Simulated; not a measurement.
Species: Fr III. Configuration: [Hg] 6p5 (the NIST ground configuration). All-electron calculation, scalar-relativistic Kohn-Sham, r2SCAN, spin-polarised, spherical densities, finite nucleus; open shells are filled with parallel spins first (spin-orbit coupling, left out, can overturn this in heavy ions); meta-GGA in the generalised Kohn-Sham scheme; Fermi nuclear charge, rms radius 5.6951 fm. Program: a radial shooting solver on a logarithmic mesh with Libxc functionals.

Normalised radial functions P(r) = r R(r), r in bohr:

r	5d down	6s up	6s down
0.001513	0.0001	0.0649	0.0655
0.002067	0.0001	0.0777	0.0784
0.002846	0.0003	0.0911	0.0918
0.00392	0.0007	0.1027	0.1035
0.005398	0.0015	0.1089	0.1098
0.007433	0.0036	0.1046	0.1055
0.01024	0.0081	0.0830	0.0837
0.01398	0.0177	0.0391	0.0394
0.01926	0.0382	-0.0298	-0.0301
0.02652	0.0780	-0.1094	-0.1103
0.03652	0.1482	-0.1627	-0.1641
0.0503	0.2529	-0.1356	-0.1367
0.06927	0.3692	0.0024	0.0024
0.09463	0.4200	0.1788	0.1803
0.1303	0.2877	0.2191	0.2209
0.1795	-0.0873	-0.0126	-0.0128
0.2471	-0.5110	-0.3029	-0.3054
0.3403	-0.5573	-0.2049	-0.2065
0.4687	-0.0068	0.2761	0.2786
0.6455	0.7704	0.4757	0.4792
0.8818	1.1355	0.0006	-0.0008
1.214	0.9141	-0.6880	-0.6929
1.672	0.4571	-0.8968	-0.8964
2.303	0.1423	-0.5947	-0.5913
3.172	0.0253	-0.2203	-0.2199
4.368	0.0021	-0.0410	-0.0412
5.967	0.0001	-0.0033	-0.0034
8.217	0.0000	-0.0001	-0.0001
11.32	0.0000	0.0000	0.0000

5d down: eigenvalue -74.896 eV, 2 radial nodes at r = 0.169, 0.470 bohr, <r> = 1.03 bohr, 90 % of the charge inside 1.52 bohr. 6s up: eigenvalue -44.992 eV, 5 radial nodes at r = 0.0170, 0.0690, 0.177, 0.394, 0.882 bohr, <r> = 1.75 bohr, 90 % of the charge inside 2.50 bohr. 6s down: eigenvalue -44.114 eV, 5 radial nodes at r = 0.0170, 0.0690, 0.177, 0.394, 0.881 bohr, <r> = 1.74 bohr, 90 % of the charge inside 2.50 bohr.

Run time: the calculation behind this took 0.33 s on one thread (processor not recorded).
